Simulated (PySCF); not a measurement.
Isomers of C6H11FOS.

All values: PBE0/pcSseg-1 (PySCF) at GFN2-xTB geometries, gas phase, one conformer each.

(1) Rank by the highest IAO charge on any atom, lowest value first.
A. `[CH3:1][O:2][C@H:3]([CH3:4])/[C:5](=[CH:6]\[F:7])[S:8][CH3:9]` with C1–O2–C3–C4 -167°, O2–C3–C5–C6 -114°, C3–C5–S8–C9 -52°
B. `[CH3:1][S:2]/[C:3](=[CH:4]/[F:5])[C@@H:6]([CH3:7])[CH2:8][OH:9]` with C1–S2–C3–C4 -12°, S2–C3–C6–C7 126°, C3–C6–C8–O9 55°, C6–C8–O9–H 55°
C. `[O:1]=[S@@:2]1[CH2:3][CH2:4][CH2:5][CH2:6][C@H:7]([F:8])[CH2:9]1` with O1–S2–C3–C4 174°, S2–C3–C4–C5 61°, C3–C4–C5–C6 -72°, C4–C5–C6–C7 98°
D. `[CH3:1][CH2:2][C@@:3]1([F:4])[C@H:5]([CH3:6])[CH2:7][S@@:8]1=[O:9]` with C1–C2–C3–F4 64°, C2–C3–C5–C6 -98°, C3–C5–C7–S8 -21°, C5–C7–S8–O9 125°, C2–C3–S8–C7 -141°

(2) Rank by HOMO–LUMO gap, lowest first.
A. `[O:1]=[S@@:2]1[CH2:3][CH2:4][CH2:5][CH2:6][C@H:7]([F:8])[CH2:9]1` with O1–S2–C3–C4 174°, S2–C3–C4–C5 61°, C3–C4–C5–C6 -72°, C4–C5–C6–C7 98°
B. `[CH3:1][S:2]/[C:3](=[CH:4]/[F:5])[C@@H:6]([CH3:7])[CH2:8][OH:9]` with C1–S2–C3–C4 -12°, S2–C3–C6–C7 126°, C3–C6–C8–O9 55°, C6–C8–O9–H 55°
C. `[CH3:1][O:2][C@H:3]([CH3:4])/[C:5](=[CH:6]\[F:7])[S:8][CH3:9]` with C1–O2–C3–C4 -167°, O2–C3–C5–C6 -114°, C3–C5–S8–C9 -52°
D. `[CH3:1][CH2:2][C@@:3]1([F:4])[C@H:5]([CH3:6])[CH2:7][S@@:8]1=[O:9]` with C1–C2–C3–F4 64°, C2–C3–C5–C6 -98°, C3–C5–C7–S8 -21°, C5–C7–S8–O9 125°, C2–C3–S8–C7 -141°

(3) Rank by the lowest IAO charge on any atom, lowest value first.
A. `[CH3:1][CH2:2][C@@:3]1([F:4])[C@H:5]([CH3:6])[CH2:7][S@@:8]1=[O:9]` with C1–C2–C3–F4 64°, C2–C3–C5–C6 -98°, C3–C5–C7–S8 -21°, C5–C7–S8–O9 125°, C2–C3–S8–C7 -141°
B. `[O:1]=[S@@:2]1[CH2:3][CH2:4][CH2:5][CH2:6][C@H:7]([F:8])[CH2:9]1` with O1–S2–C3–C4 174°, S2–C3–C4–C5 61°, C3–C4–C5–C6 -72°, C4–C5–C6–C7 98°
C. `[CH3:1][S:2]/[C:3](=[CH:4]/[F:5])[C@@H:6]([CH3:7])[CH2:8][OH:9]` with C1–S2–C3–C4 -12°, S2–C3–C6–C7 126°, C3–C6–C8–O9 55°, C6–C8–O9–H 55°
D. `[CH3:1][O:2][C@H:3]([CH3:4])/[C:5](=[CH:6]\[F:7])[S:8][CH3:9]` with C1–O2–C3–C4 -167°, O2–C3–C5–C6 -114°, C3–C5–S8–C9 -52°

## Answers

(1) A (+0.169 e), B (+0.345 e), D (+1.013 e), C (+1.071 e).

(2) C (6.21 eV), B (6.49 eV), D (6.89 eV), A (7.31 eV).

(3) B (-0.914 e), A (-0.867 e), C (-0.545 e), D (-0.502 e).

All values together:

```csv
SMILES,μ (D),HOMO (eV),LUMO (eV),lowest IAO charge (e),highest IAO charge (e),lowest Hirshfeld charge (e),highest Hirshfeld charge (e)
CS/C(=C/F)[C@@H](C)CO,1.68,-6.10,0.39,-0.545 (O),+0.345 (H),-0.233 (O),+0.154 (H)
CC[C@@]1(F)[C@H](C)C[S@@]1=O,4.66,-6.54,0.35,-0.867 (O),+1.013 (S),-0.355 (O),+0.311 (S)
O=[S@@]1CCCC[C@H](F)C1,3.54,-6.66,0.65,-0.914 (O),+1.071 (S),-0.373 (O),+0.342 (S)
CO[C@H](C)/C(=C\F)SC,1.13,-6.34,-0.13,-0.502 (C),+0.169 (H),-0.129 (C),+0.056 (H)
```

Conformers: `[CH3:1][S:2]/[C:3](=[CH:4]/[F:5])[C@@H:6]([CH3:7])[CH2:8][OH:9]` with C1–S2–C3–C4 -12°, S2–C3–C6–C7 126°, C3–C6–C8–O9 55°, C6–C8–O9–H 55°; `[CH3:1][CH2:2][C@@:3]1([F:4])[C@H:5]([CH3:6])[CH2:7][S@@:8]1=[O:9]` with C1–C2–C3–F4 64°, C2–C3–C5–C6 -98°, C3–C5–C7–S8 -21°, C5–C7–S8–O9 125°, C2–C3–S8–C7 -141°; `[O:1]=[S@@:2]1[CH2:3][CH2:4][CH2:5][CH2:6][C@H:7]([F:8])[CH2:9]1` with O1–S2–C3–C4 174°, S2–C3–C4–C5 61°, C3–C4–C5–C6 -72°, C4–C5–C6–C7 98°; `[CH3:1][O:2][C@H:3]([CH3:4])/[C:5](=[CH:6]\[F:7])[S:8][CH3:9]` with C1–O2–C3–C4 -167°, O2–C3–C5–C6 -114°, C3–C5–S8–C9 -52°.

Cost: 4 timed runs behind this (PBE0/pcSseg-1 NMR shielding; inputs of 20 atoms) took 45 s to 1.7 min of wall time each, on one thread of Arm Neoverse V1 or Intel Xeon at 2.7 GHz (where recorded). Some hosts were shared with other jobs.
